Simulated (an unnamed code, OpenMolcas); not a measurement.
**C2H8BN (SMILES BN(C)C): the vertical ionisation energy from total energies**

C2H8BN: 12 atoms, total charge 0, spin state singlet. SMILES: `BN(C)C`. Geometry: relaxed at PBE0-D4/def2-TZVP.

Both states at this one shape; open shells run unrestricted unless said. 1 Eh = 27.2114 eV.

| level | program | singlet C2H8BN (Eh) | doublet C2H8BN+ (Eh) | HOMO of the first (eV) |
| --- | --- | --- | --- | --- |
| PBE/cc-pVDZ | unnamed code | -160.415153 | -160.069365 | -6.09 |
| TPSS/cc-pVDZ | OpenMolcas | -160.689231 | -160.345439 | -6.14 |

Work out the vertical ionisation energy at each level.


1. PBE/cc-pVDZ: -160.069365 − (-160.415153) = 0.345788 Eh = 9.41 eV; −ε(HOMO) = 6.09 eV.
2. TPSS/cc-pVDZ: -160.345439 − (-160.689231) = 0.343792 Eh = 9.36 eV; −ε(HOMO) = 6.14 eV.

No measured value is set beside it here; the levels span 9.36 to 9.41 eV. In semi-local functionals −ε(HOMO) lies far under the ionisation energy, a result of self-interaction.

The unnamed code was a development build.
